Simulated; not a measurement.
Cost and result up the ladder for fac-W(N2)3(CO)3 (WC3N6O3) (13 atoms). Total charge 0; singlet. Geometry: PBE-D4/def2-SVP.

```xyz
13

W    -0.006    0.027    0.006
N    -1.301   -1.344   -0.973
N    -1.989   -2.070   -1.493
C     1.237    1.321    0.939
O     1.944    2.073    1.475
N     1.571   -0.655   -1.245
N     2.407   -1.017   -1.909
C    -1.510    0.662    1.199
O    -2.372    1.038    1.883
N     0.494   -1.515    1.382
N     0.759   -2.331    2.112
C    -0.480    1.484   -1.313
O    -0.754    2.329   -2.064
```

The program on 2 threads of AMD EPYC 7R13 on a shared host and a share (18 GiB) of an NVIDIA H100 80GB HBM3. Times are rough, and most runs start from the orbitals of an earlier one. CAM-B3LYP-D4/def2-TZVP serves as the yardstick here, not as an exact answer. Differences are given only for rows in sets of like size (and for xTB, whose basis is part of the method), since another set adds its own error. Binding counts from free atoms at the same level (W quintet, N quartet, C triplet, O triplet; other spins of the atoms weren't run), without zero-point energy or a counterpoise term.

In the def2 sets W takes a core potential; there is no spin–orbit coupling. Correlated methods freeze 12 core orbitals; core or outer-core shells of W are correlated, in sets that lack core-valence functions. The rows differ in basis, and correlated rows in double-zeta sets carry the largest basis error. Single mean-field runs in def2-TZVP are fitted with def2-universal-jkfit.

Correlated methods converge slowly with the basis, most of all in double-zeta sets.

| level | functions | wall time | binding energy per atom (eV) | difference from CAM-B3LYP-D4/def2-TZVP (eV) | remarks |
| --- | --- | --- | --- | --- | --- |
| BLYP-D4/def2-TZVP | 412 | 3.2 s | 5.85 | 0.32 | – |
| CAM-B3LYP-D4/def2-TZVP (with forces) | 412 | 4.1 s | 5.53 | 0.00 | – |
| MP2/def2-TZVP | 412 | 6.5 s | 5.81 | 0.28 | test for broken spin undecided |
| CCSD(T)/def2-SVP | 200 | 10 s | 5.20 | – | test for broken spin undecided |
